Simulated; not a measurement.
Consider the redistribution: `O[SiH](F)O[SiH2]Cl` + `O[SiH2]/C=C\[SiH2]O` → `O[SiH2]/C=C\[SiH](O)F` + `O[SiH2]O[SiH2]Cl`.

Isolated molecules relaxed with PBE0-D4/def2-TZVP; ΔE leaves out vibrations. CCSD(T)/CBS adds triple-zeta CCSD(T) − MP2 to the extrapolated MP2 energy (def2 sets, frozen cores). Double bonds are as drawn, so ΔE can hold a change between cis and trans. DFT in def2-TZVPP. B3LYP here is the variant with VWN-RPA as its local correlation; programs differ in this. Each species was taken in one conformer, which may not be the lowest.

```
             level  ΔE (kJ/mol)  difference from CCSD(T)/CBS
            PBE-D4          3.1                          0.4
         r2SCAN-D4          2.9                          0.2
           PBE0-D4          3.7                          1.0
          B3LYP-D4          2.7                          0.0
           ωB97X-V          1.1                         -1.6
            B2PLYP          3.4                          0.7
               PBE          3.9                          1.2
            r2SCAN          3.0                          0.3
    MP2/def2-TZVPP          3.0                          0.3
SCS-MP2/def2-TZVPP          2.3                         -0.4
     HF/def2-QZVPP          4.3                          1.6
    MP2/def2-QZVPP          3.0                          0.3
SCS-MP2/def2-QZVPP          2.4                         -0.3
      HF/CBS(def2)          4.4                          1.7
     MP2/CBS(def2)          2.6                         -0.1
    CCSD/CBS(def2)          2.8                          0.1
       CCSD(T)/CBS          2.7                            0
```

Largest T1 diagnostic among the species: 0.012.

CCSD(T)/CBS has its own doubt, a few kJ/mol and more with outer-core shells, so smaller differences from it don't rank the levels.

Wall-clock times of runs on species here (10 to 14 atoms): PBE-D4/def2-TZVPP single point (4 runs), 1.1 to 17 s each on 2 to 4 threads, plus one NVIDIA H100 GPU for 2 of the runs; PBE0-D4/def2-TZVP vibrational analysis (2 runs), 67 s to 2.3 min each on 4 threads. They ran on AMD EPYC 7R13 or AMD EPYC 9R05 (where recorded). Some hosts and some GPUs were shared, and the program was a development build.
